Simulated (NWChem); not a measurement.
```json
[
 {"": "A", "SMILES": "[OH][SnH2][F]", "formula": "SnH3OF", "geometry optimised at": "PBE0/def2-SVP"},
 {"": "B", "SMILES": "OB(Cl)I", "formula": "BHOICl", "geometry optimised at": "PBE0/def2-SVP"},
 {"": "C", "SMILES": "[OH][SnH2][Br]", "formula": "SnH3OBr", "geometry optimised at": "PBE0/def2-SVP"},
 {"": "D", "SMILES": "OB(I)I", "formula": "BHOI2", "geometry optimised at": "PBE0/def2-SVP"}
]
```

Task: Rank by vertical ionisation energy (ΔSCF), lowest first, as NWChem gives it at CAM-B3LYP/def2-SVP; def2 core potentials past Kr. Flexible species stand in one conformer each, which need not be the lowest.

Result: D (9.59 eV), B (9.95 eV), C (10.68 eV), A (11.07 eV)
